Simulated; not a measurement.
Gas-phase electronic energies from the program, PBE0-D4/def2-TZVP geometries. CBS: MP2 limit from def2 TZ/QZ plus the TZ coupled-cluster correction, frozen cores. DFT in def2-TZVPP. B3LYP here is the variant with VWN-RPA as its local correlation; programs differ in this. For Ge, Se outer-core shells are correlated without core-valence functions, which leaves a few kJ/mol of doubt a bond. Scalar relativity is left out up to krypton. One conformer a species, not always the lowest.

Consider the redistribution: `CO[Si](C)(F)[GeH3]` + `O[SiH2][SiH2][SeH]` → `CO[Si](C)(F)[SeH]` + `O[SiH2][SiH2][GeH3]`.

| level | ΔE (kcal/mol) | difference from CCSD(T)/CBS |
| --- | --- | --- |
| PBE-D4 | -2.2 | 1.2 |
| r2SCAN-D4 | -3.2 | 0.2 |
| PBE0-D4 | -3.1 | 0.3 |
| B3LYP-D4 | -2.8 | 0.6 |
| ωB97M-V | -3.2 | 0.2 |
| B2PLYP | -3.2 | 0.2 |
| r2SCAN | -3.2 | 0.2 |
| PBE0 | -3.0 | 0.4 |
| B3LYP | -2.7 | 0.7 |
| SCS-MP2/def2-TZVPP | -3.7 | -0.3 |
| CCSD/def2-TZVPP | -3.9 | -0.5 |
| CCSD(T)/def2-TZVPP | -3.7 | -0.3 |
| MP2/def2-QZVPP | -3.8 | -0.4 |
| SCS-MP2/def2-QZVPP | -3.6 | -0.2 |
| HF/CBS(def2) | -4.4 | -1.0 |
| MP2/CBS(def2) | -3.6 | -0.2 |
| CCSD(T)/CBS | -3.4 | 0 |

Largest T1 diagnostic among the species: 0.012.

From PBE to PBE0 (25 % exact exchange), in def2-TZVPP and without D4, ΔE moves by −0.9 kcal/mol.

CCSD(T)/CBS has its own doubt, a few kJ/mol and more with outer-core shells, so smaller differences from it don't rank the levels.

Wall-clock times of runs on species here (10 to 15 atoms): PBE-D4/def2-TZVPP single point (4 runs), 1.8 to 14 s each on 2 to 4 threads, plus one NVIDIA H100 GPU for 2 of the runs; PBE0-D4/def2-TZVP vibrational analysis, 4.8 min on one NVIDIA H100 GPU, with 2 threads. They ran on various AMD EPYC, Arm Neoverse and Intel Xeon processors. The hosts and some GPUs were shared with other jobs. The program was a development build.
